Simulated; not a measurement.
The gradient vanishes at this geometry of [HI2Si]+.

```xyz
4

I     -1.9864    -1.0235     0.2097
Si    -0.0065     0.1761     0.0226
I      2.0534    -0.7905    -0.4431
H     -0.0605     1.6378     0.2109
```
Charge +1, spin multiplicity 1.

Question: A frequency calculation with PBE0/def2-TZVP with def2 ECPs, restricted follows. What does it show?

Answer: Minimum. Modes (cm⁻¹): 96, 347, 447, 514, 752, 2286.
